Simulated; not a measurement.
The multiplicity was assumed; other spin states weren't computed.

B3LYP has the VWN-RPA correlation part, as in Gaussian. 

## Cu2F2H12N4 (charge +2) (charge 2, multiplicity 3)

The numbers are results of B3LYP-D3(BJ)/def2-TZVP // r2SCAN-D4/def2-SVP, not measurements.

```yaml
highest_occupied_spin_orbital: -15.45 eV
total_energy: -3706.9210 Ha
cost: around 120 core-seconds (rough)
```

Bonds (Å): Cu1–Cu2 2.934, Cu1–F3 1.921, Cu1–F4 1.921, Cu1–N5 2.002, Cu1–N9 2.002, Cu2–F3 1.921, Cu2–F4 1.921, Cu2–N13 2.002, Cu2–N17 2.002, N5–H6 1.027, N5–H7 1.027, N5–H8 1.026, N9–H10 1.027, N9–H11 1.027, N9–H12 1.026, N13–H14 1.026, N13–H15 1.026, N13–H16 1.027, N17–H18 1.026, N17–H19 1.026, N17–H20 1.027. Bond angles (°): Cu2–Cu1–F3 40.2, Cu2–Cu1–F4 40.2, Cu2–Cu1–N5 130.1, Cu2–Cu1–N9 130.1, F3–Cu1–F4 80.4, F3–Cu1–N5 89.9, F3–Cu1–N9 170.3, F4–Cu1–N5 170.3, F4–Cu1–N9 89.9, N5–Cu1–N9 99.8, Cu1–Cu2–F3 40.2, Cu1–Cu2–F4 40.2, Cu1–Cu2–N13 130.1, Cu1–Cu2–N17 130.1, F3–Cu2–F4 80.4, F3–Cu2–N13 89.9, F3–Cu2–N17 170.3, F4–Cu2–N13 170.3, F4–Cu2–N17 89.9, N13–Cu2–N17 99.8, Cu1–F3–Cu2 99.6, Cu1–F4–Cu2 99.6, Cu1–N5–H6 115.3, Cu1–N5–H7 106.3, Cu1–N5–H8 115.3, H6–N5–H7 106.5, H6–N5–H8 106.3, H7–N5–H8 106.5, Cu1–N9–H10 115.3, Cu1–N9–H11 106.3, Cu1–N9–H12 115.3, H10–N9–H11 106.5, H10–N9–H12 106.3, H11–N9–H12 106.6, Cu2–N13–H14 115.3, Cu2–N13–H15 115.3, Cu2–N13–H16 106.2, H14–N13–H15 106.3, H14–N13–H16 106.5, H15–N13–H16 106.5, Cu2–N17–H18 115.3, Cu2–N17–H19 115.3, Cu2–N17–H20 106.2, H18–N17–H19 106.3, H18–N17–H20 106.5, H19–N17–H20 106.5.
Charge +2, spin multiplicity 3.
